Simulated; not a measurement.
Two isomers of C2H9NSSi: A = `CNC([SiH3])S`, B = `CN(C)[SiH2]S`.

Computed with an electronic-structure code on PBE0-D4/def2-TZVP structures; ΔE is electronic, products minus reactants. CCSD(T)/CBS adds triple-zeta CCSD(T) − MP2 to the extrapolated MP2 energy (def2 sets, frozen cores). DFT in def2-TZVPP. B3LYP here is the variant with VWN-RPA as its local correlation; programs differ in this. One conformer a species, not always the lowest.

A:

```xyz
14

C    -0.775    1.248   -1.211
N    -0.908    0.613    0.085
C     0.355    0.162    0.637
Si    0.916   -1.494   -0.095
S     0.257   -0.033    2.432
H    -0.064    2.091   -1.219
H    -1.750    1.615   -1.534
H    -0.434    0.521   -1.952
H    -1.343    1.247    0.746
H     1.166    0.905    0.522
H     2.305   -1.777    0.347
H    -0.006   -2.550    0.396
H     0.885   -1.482   -1.584
H    -0.604   -1.067    2.431
```

B:

Z-matrix (Å, degrees):
```
C
N 1 1.444
H 1 1.097 2 110.3
H 1 1.092 2 110.5 3 -119.1
H 1 1.099 2 112.4 3 120.4
C 2 1.443 1 113.6 3 -58.4
Si 2 1.709 1 120.4 3 145.0
H 6 1.097 2 110.4 1 59.2
H 6 1.092 2 110.5 1 178.2
H 6 1.100 2 112.5 1 -60.9
S 7 2.153 2 117.3 1 69.6
H 7 1.483 2 106.5 1 -168.3
H 7 1.482 2 108.8 1 -45.6
H 11 1.344 7 94.8 2 70.2
```

Problem. Which is lower in electronic energy at CCSD(T)/CBS, and by how much? (Estimate.)

Solution. The calculation gave: B, by 171.0 kJ/mol.

Problem. Give E(B) − E(A) in kJ/mol with B3LYP-D4, B3LYP, ωB97M-V, MP2/def2-TZVPP, PBE-D4, PBE0-D4, r2SCAN-D4. (Estimate.)

Solution. Computed: B3LYP-D4 -172.4, B3LYP -174.0, ωB97M-V -170.6, MP2/def2-TZVPP -175.2, PBE-D4 -163.4, PBE0-D4 -169.2, r2SCAN-D4 -174.1. None reverses the order clearly.

Largest T1 diagnostic: 0.011.

In def2-TZVPP, CCSD(T) changes the Hartree–Fock value by +14.7 kJ/mol (the triples alone add +2.8 kJ/mol) and MP2 changes it by +10.0 kJ/mol. From PBE to PBE0 (25 % exact exchange), in def2-TZVPP and without D4, E(B) − E(A) moves by −5.5 kJ/mol.

Wall times of runs on species here (14 atoms): PBE-D4/def2-TZVPP single point (2 runs), 3.2 to 3.8 s each; PBE0-D4/def2-TZVPP single point (2 runs), 4 to 4.8 s each; r2SCAN-D4/def2-TZVPP single point (2 runs), 6.5 to 7.5 s each; wB97M-V/def2-TZVPP single point (2 runs), 16 to 18 s each; PBE0-D4/def2-TZVP relaxation (2 runs), 31 to 45 s each; CCSD(T)/def2-TZVPP single point (2 runs), 14 to 16 min each. They ran on 4 threads of Arm Neoverse V1 or Arm Neoverse V2. The hosts were shared, and the program was a development build.
